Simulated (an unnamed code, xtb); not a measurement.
One start relaxed at several levels (xtb for GFN2-xTB, else the unnamed code in def2-TZVP; correlated levels with the program's default frozen cores; the unnamed code runs unrestricted): AsH2, start shape: linear.

```xyz
3

As     0.0000     0.0000     0.0000
H      0.4497     0.9532     1.0034
H     -0.4497    -0.9532    -1.0034
```
Charge 0, spin multiplicity 2.

The start has about D∞h symmetry, which a relaxation tends to keep; saddle points are then followed down their imaginary modes, and whether a run stops on one can hang on numerical noise. Bonds are judged by distance (1.2 times the sum of covalent radii, 1.32 for bridging hydrogen, 1.5 where pieces are held stiffly; atoms across a flat four-ring of two O, N, S or halogen bridges, and doubly bridged s-block atoms, are not joined).

The multiplicity alone is fixed; the levels may sit in different spatial states.

```tsv
level	first stationary point	lowering from it (kcal/mol)	final structure	point group	As–H bonds (Å)	lowest mode (cm⁻¹)	rough cost (core-s, shared machine)
GFN2-xTB	saddle of order 2, 2662i, 2662i cm⁻¹	88.9	same bonds, bent, 89°	C2v	1.504	1029	-
HF	minimum	0.0	same bonds, bent, 93°	C2v	1.515	1095	20
MP2	minimum	0.0	same bonds, bent, 91°	C2v	1.513	1044	40
CCSD(T)	minimum	0.0	same bonds, bent, 91°	C2v	1.524	1024	200
```

GFN2-xTB: This xTB method has no spin polarisation; the multiplicity only sets the occupations.
GFN2-xTB: At the first point: An imaginary wavenumber of thousands of cm⁻¹ is unusually large for a bend and often points to a nearby electronic state; the HOMO–LUMO gap is 1.1 eV here, against 4.3 eV at the bent minimum.
HF: At the end point <S²> = 0.77.
HF, MP2, CCSD(T): The run left the line of its start without a push: numerical noise or an electronic solution of lower symmetry bent it.
MP2, CCSD(T): At the end point <S²> of the reference = 0.77.
